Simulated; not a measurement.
One start relaxed at several levels (unnamed code in def2-TZVP with def2 ECPs; correlated levels with the program's default frozen cores; r2SCANh unrestricted, CAM-B3LYP unrestricted, MP2 restricted, CCSD(T) restricted): hydrogen telluride, multiplicity 1.

```xyz
3

Te     0.0009     0.8129     0.0107
H     -1.1394    -0.4061    -0.0042
H      1.1385    -0.4068    -0.0064
```
Charge 0, spin multiplicity 1.

MP2 started from a stationary point reached with r2SCANh/def2-TZVP with def2 ECPs; CCSD(T) started from a stationary point reached with r2SCANh/def2-TZVP with def2 ECPs. Bonds are judged by distance (1.2 times the sum of covalent radii, 1.32 for bridging hydrogen, 1.5 where pieces are held stiffly; atoms across a flat four-ring of two O, N, S or halogen bridges, and doubly bridged s-block atoms, are not joined).

```json
[
 {"level": "r2SCANh", "first stationary point": "minimum", "lowering from it (kcal/mol)": "0.0", "final structure": "same bonds", "point group": "C2v", "Te–H bonds (Å)": "1.653", "lowest mode (cm⁻¹)": "898", "rough cost (core-s, shared machine)": "20"},
 {"level": "CAM-B3LYP", "first stationary point": "minimum", "lowering from it (kcal/mol)": "0.0", "final structure": "same bonds", "point group": "C2v", "Te–H bonds (Å)": "1.651", "lowest mode (cm⁻¹)": "908", "rough cost (core-s, shared machine)": "20"},
 {"level": "MP2", "first stationary point": "minimum", "lowering from it (kcal/mol)": "0.0", "final structure": "same bonds", "point group": "C2v", "Te–H bonds (Å)": "1.639", "lowest mode (cm⁻¹)": "916", "rough cost (core-s, shared machine)": "20 (from a pre-relaxed start)"},
 {"level": "CCSD(T)", "first stationary point": "minimum", "lowering from it (kcal/mol)": "0.0", "final structure": "same bonds", "point group": "C2v", "Te–H bonds (Å)": "1.651", "lowest mode (cm⁻¹)": "901", "rough cost (core-s, shared machine)": "80 (from a pre-relaxed start)"}
]
```

No other multiplicity that converged ends lower. Spin–orbit coupling is left out, which matters for heavy atoms.
r2SCANh, CAM-B3LYP: At the end point <S²> = 0.00.
CCSD(T): Frozen orbitals beyond the core potentials: 4.
